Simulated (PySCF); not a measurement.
Computed XPS line lists of a few unrelated compounds.

Level of theory: delta-SCF UKS SCAN, pcX-2 on the ionised atom, pcseg-1 elsewhere, spin-free X2C (PySCF 2.14.0). Geometries: PBE0-D3(BJ)/def2-SVP; isolated species, one conformer each.

Line lists (1s up to Mg, 2p3/2 beyond, nothing for Ge; areas count atoms within a level, one atom standing for each set equivalent by bonding):
1. B 1s: 195.82 eV; N 1s: 405.62 eV; P 2p3/2: 135.92 eV
2. C 1s: 292.92 (area 1), 293.84 (area 1), 295.05 (area 1), 296.12 (area 1) eV; O 1s: 537.86 (area 1), 539.84 (area 1) eV; F 1s: 693.83 (area 1), 694.79 (area 1), 694.81 (area 1) eV
3. C 1s: 290.23 eV; Si 2p3/2: 106.12 (area 1), 106.42 (area 1) eV

Structures:
A. `C(=C(C(=O)OC)F)(F)F` (C4H3F3O2)
B. `NBP` (BH5NP)
C. `[GeH2]([SiH2][SiH3])[CH3]` (CH10GeSi2)

Match each list to its structure.

- 1 = B: no other candidate has this set of levels. B 1s: 195.82 three-coordinate boron; N 1s: 405.62 boron-bound nitrogen; P 2p3/2: 135.92 three-coordinate phosphorus.
- 2 = A: no other candidate has this set of levels. C 1s: 292.92 methoxy carbon, 293.84 vinylic C–F carbon, 295.05 ester carbonyl carbon, 296.12 =CF2 carbon; O 1s: 537.86 ester carbonyl oxygen, 539.84 ester single-bonded oxygen; F 1s: 693.83 vinyl fluorine, 694.79 vinyl fluorine, 694.81 vinyl fluorine.
- 3 = C: no other candidate has this set of levels. C 1s: 290.23 sp3 carbon bound to germanium; Si 2p3/2: 106.12 SiH2 silicon, 106.42 SiH3 silicon.

The 2p values aren't plain energy differences: one relaxed spin-free 2p hole is combined with a matrix within the shell (ground-state 2p orbital-energy differences and spin–orbit coupling). 2p3/2, the mean of its two sublevels, lies a third of the splitting below the shell's mean and 2p1/2 two thirds above it; the statistical areas are 2:1.

Run times: 3 timed runs behind this (inputs of 8 to 14 atoms) needed 12 to 67 s of wall time each, on one thread (processor not recorded).
